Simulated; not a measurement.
Gd II, 63 electrons, occupied as [Xe] 4f7 5d1 6s1.

Method: Dirac Kohn-Sham, PBE, spin-unpolarised, spherical densities, point nucleus; open shells are shared between the two j in proportion to 2j + 1; computed with a radial shooting solver on a logarithmic mesh with Libxc functionals.

Energy parts (hartree):
total: -11279.8504
kinetic: 12302.3244
electron-nucleus: -27696.8541
Hartree: 4364.3249
exchange-correlation: -249.6456

Orbitals (lengths in bohr, moments of r in powers of bohr):
orbital	occ.	eigenvalue (hartree)	<1/r>	<r>	small-component weight
1s1/2	2	-1839.614	71.68	0.02190	5.69e-02
2s1/2	2	-303.7821	17.10	0.09274	1.26e-02
2p1/2	2	-288.4418	17.07	0.07746	1.26e-02
2p3/2	4	-262.8685	15.09	0.08430	1.17e-02
3s1/2	2	-67.52624	6.232	0.2440	3.98e-03
3p1/2	2	-60.88424	6.146	0.2336	3.92e-03
3p3/2	4	-55.63820	5.643	0.2467	3.66e-03
3d3/2	4	-44.18006	5.521	0.2187	3.54e-03
3d5/2	6	-43.03727	5.396	0.2228	3.47e-03
4s1/2	2	-13.78787	2.605	0.5527	1.26e-03
4p1/2	2	-11.20250	2.498	0.5647	1.19e-03
4p3/2	4	-10.03494	2.328	0.5942	1.10e-03
4d3/2	4	-5.77816	2.110	0.6300	9.32e-04
4d5/2	6	-5.56705	2.068	0.6404	9.08e-04
5s1/2	2	-2.05768	1.001	1.333	2.70e-04
5p1/2	2	-1.34698	0.8832	1.494	2.15e-04
5p3/2	4	-1.18697	0.8225	1.588	1.91e-04
4f5/2	3	-0.56718	1.533	0.8579	5.37e-04
4f7/2	4	-0.53940	1.514	0.8705	5.27e-04
6s1/2	1	-0.34080	0.3442	3.663	3.71e-05
5d3/2	0.4	-0.31562	0.5179	2.522	7.68e-05
5d5/2	0.6	-0.30413	0.5040	2.588	7.29e-05

The highest occupied level is 5d5/2 at -8.276 eV. Summed over all electrons, <r^2> = 59.25 bohr^2, which gives a Langevin (diamagnetic) susceptibility term of -46.9 x 10^-6 cm^3/mol. The density falls to 0.001 e/bohr^3 at r = 4.59 bohr.

The calculation behind this took 0.26 s of wall time on one thread (processor not recorded).
